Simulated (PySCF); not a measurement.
Np⁷⁴⁺: ionisation energy

Np⁷⁴⁺ [Ar] 3d1 (2D) → Np⁷⁵⁺ [Ar] (1S), as a difference of total energies. All numbers are calculated (PySCF 2.14, scalar relativity by spin-free X2C-1e, in an uncontracted even-tempered set (17 s from 25 bohr⁻², ratio 2.5; 13 p from 32 bohr⁻², ratio 2.5; 7 d from 32 bohr⁻², ratio 2.5; 4 f from 110 bohr⁻², ratio 2.7; 3 g from 170 bohr⁻², ratio 2.7)). Correlated levels: outer shells: [Ne] frozen; virtual orbitals above 40 to 60 times the deepest correlated orbital energy dropped. The calculations carry no spin-orbit coupling.

```csv
method,ionisation energy (eV)
UHF,9324.9
LDA,9324.4
PBE,9327.0
PBE0,9326.8
r2SCAN,9328.1
PBEsol,9325.3
TPSSh,9326.4
MP2 (outer shells),9324.6
SCS-MP2 (outer shells),9324.6
```

A first-order spin-orbit estimate (lowest level to lowest level, LS coupling) adds 132.8 eV.

Breit and QED terms and the two-electron picture change are absent.

First order in ζ underestimates the shift of j = l − 1/2 levels at high Z.

For comparison: 9450 ± 90 eV (theoretical estimate listed by NIST; NIST Atomic Spectra Database, ionization energies).
